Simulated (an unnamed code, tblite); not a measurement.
Removing and adding an electron: Mn(tmeda)(tfac)2 (C₁₆H₂₄F₆MnN₂O₄). Total charge 0; sextet. Geometry: PBE-D4/def2-SVP. The unnamed code, gas phase; energy differences of separate SCF runs; the oxidised species was run as a quintet alone; the reduced species was run as a quintet alone.

Cartesian coordinates in Å:
```
Mn 0.082 0.025 0.217
N 0.199 -1.177 2.200
C -1.156 -1.644 2.531
C 1.103 -2.324 2.023
C 0.717 -0.221 3.198
C 0.123 1.178 3.027
N 0.430 1.760 1.708
C 1.831 2.187 1.591
C -0.472 2.877 1.384
H -1.161 -2.223 3.486
H -1.526 -2.289 1.712
H -1.855 -0.791 2.609
H 1.202 -2.921 2.962
H 2.095 -1.963 1.695
H 0.700 -2.976 1.224
H 1.819 -0.179 3.081
H 0.524 -0.580 4.238
H 0.488 1.836 3.855
H -0.981 1.133 3.120
H 2.070 3.006 2.312
H 2.010 2.547 0.561
H 2.517 1.337 1.761
H -0.350 3.724 2.101
H -0.246 3.234 0.361
H -1.519 2.522 1.391
O -0.550 -1.620 -0.949
C -1.536 -1.564 -1.755
C -1.449 -2.395 -3.015
C -2.679 -0.729 -1.561
C -2.813 0.151 -0.481
C -4.104 0.977 -0.345
F -4.772 0.611 0.776
F -4.950 0.834 -1.390
F -3.812 2.294 -0.229
O -1.981 0.367 0.465
H -0.828 -3.293 -2.834
H -0.947 -1.784 -3.796
H -2.444 -2.686 -3.404
H -3.484 -0.762 -2.305
O 2.126 -0.387 -0.145
C 2.612 -0.506 -1.321
C 3.795 -1.436 -1.473
C 2.093 0.150 -2.471
C 0.964 0.989 -2.437
C 0.397 1.504 -3.774
F -0.722 0.797 -4.094
F 1.263 1.374 -4.807
F 0.046 2.800 -3.689
O 0.283 1.337 -1.419
H 3.458 -2.478 -1.288
H 4.553 -1.204 -0.697
H 4.263 -1.387 -2.474
H 2.572 -0.032 -3.440
```

The xTB rows come from tblite. Single mean-field runs in def2-TZVP are fitted with def2-universal-jkfit. HOMO above LUMO, or a gap near zero within one spin, warns that the state may not be the lowest or that an electron is smeared out.

(1) Estimate orbital energies and vertical ionisation energies and electron affinities at: GFN1-xTB; GFN2-xTB; r2SCAN-D4/def2-TZVP; PBE0-D4/def2-TZVP.

Answers

(1) 
```csv
level,−HOMO (eV),vertical IE (eV),−LUMO (eV),vertical EA (eV),HOMO–LUMO gap (eV),IE − EA (eV),remarks
GFN1-xTB,–,11.75,–,8.25,–,3.49,–
GFN2-xTB,–,10.21,–,6.83,–,3.38,–
r2SCAN-D4/def2-TZVP,4.21,6.56,2.43,–,1.78,–,"gap within one spin near zero (+1 quintet), spin-contaminated (⟨S²⟩ 6.26) (+1 quintet)"
PBE0-D4/def2-TZVP,5.68,7.08,1.70,–,3.98,–,spin-contaminated (⟨S²⟩ 6.29) (+1 quintet)
```

Run but left out: PBE-D4/def2-TZVP (charge +1 quintet: an occupied level 0.12 eV above an empty one); PBE-D4/def2-TZVP, r2SCAN-D4/def2-TZVP, PBE0-D4/def2-TZVP (charge -1 quintet: ⟨S²⟩ 6.64 to 6.91, where a pure state has 6.00).   HOMO and LUMO are the levels of the spin that leaves or enters (xTB has no such levels and no spin-polarisation term). Other spin states of the ions may lie lower, which would lower the ionisation energy or raise the affinity. Raw xTB energy differences between charge states are shifted by several eV; the methods need an empirical correction for them.

Wall time of the runs with 53 atoms in the input: r2SCAN-D4/def2-TZVP single point in the unnamed code (2 runs), 13 to 23 s each on one NVIDIA H100 GPU, with 4 threads; PBE0-D4/def2-TZVP single point in the unnamed code (2 runs), 10 to 29 s each on one NVIDIA H100 GPU, with 4 threads. They ran on 4 threads of AMD EPYC 7R13, plus one NVIDIA H100 GPU. The hosts and some GPUs were shared with other jobs. The unnamed code was a development build.
